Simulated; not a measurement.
C5H7NO, SMILES `Cc1cc(C)on1`. Total charge 0; spin multiplicity 1. The structure was optimised at the PBE0-D4/def2-TZVP level.

```xyz
14

C    -2.304    0.769   -0.771
C    -1.085    0.284   -0.074
C     0.224    0.106   -0.596
C     0.938   -0.352    0.460
C     2.350   -0.746    0.643
O     0.138   -0.445    1.528
N    -1.135   -0.043    1.187
H    -2.551    0.121   -1.616
H    -3.147    0.783   -0.082
H    -2.152    1.778   -1.162
H     0.574    0.290   -1.598
H     2.829   -0.127    1.406
H     2.896   -0.631   -0.292
H     2.424   -1.787    0.967
```

**Question.** What is the dipole moment at B3LYP/def2-TZVPP? (Best estimate.)

**Answer.** The calculation gave: 3.11 D, with components (1.77, 0.25, -2.54) D in this frame, pointing from negative to positive charge.

**Question.** And with PBE, r2SCAN, ωB97M-V? (Estimate.)

**Answer.** Computed: PBE 2.97 D, r2SCAN 3.06 D, ωB97M-V 3.10 D.

**Question.** Give the Mulliken charges with B3LYP, PBE, r2SCAN in def2-TZVPP. (An estimate is asked.)

**Answer.** Computed: 
```tsv
atom	B3LYP	PBE	r2SCAN
C1	-0.27	-0.27	-0.18
C2	0.10	0.05	0.18
C3	-0.23	-0.19	-0.25
C4	0.19	0.13	0.22
C5	-0.26	-0.27	-0.16
O6	-0.14	-0.08	-0.13
N7	-0.11	-0.09	-0.17
H8	0.09	0.09	0.06
H9	0.10	0.10	0.07
H10	0.09	0.09	0.06
H11	0.13	0.11	0.10
H12	0.11	0.11	0.07
H13	0.09	0.10	0.06
H14	0.11	0.11	0.07
```

B3LYP here is the variant with VWN-RPA as its local correlation; programs differ in this.

Wall-clock times of runs on this molecule (14 atoms): PBE0-D4/def2-TZVPP single point, 4.2 s; B97M-V/def2-TZVPP single point, 5.5 s; wB97M-V/def2-TZVPP single point, 11 s; PBE0-D4/def2-TZVP relaxation, 32 s; PBE0-D4/def2-TZVP vibrational analysis, 2.6 min. They ran on one NVIDIA H100 GPU, with 2 threads of AMD EPYC 7R13. The hosts and some GPUs were shared, and the program was a development build.
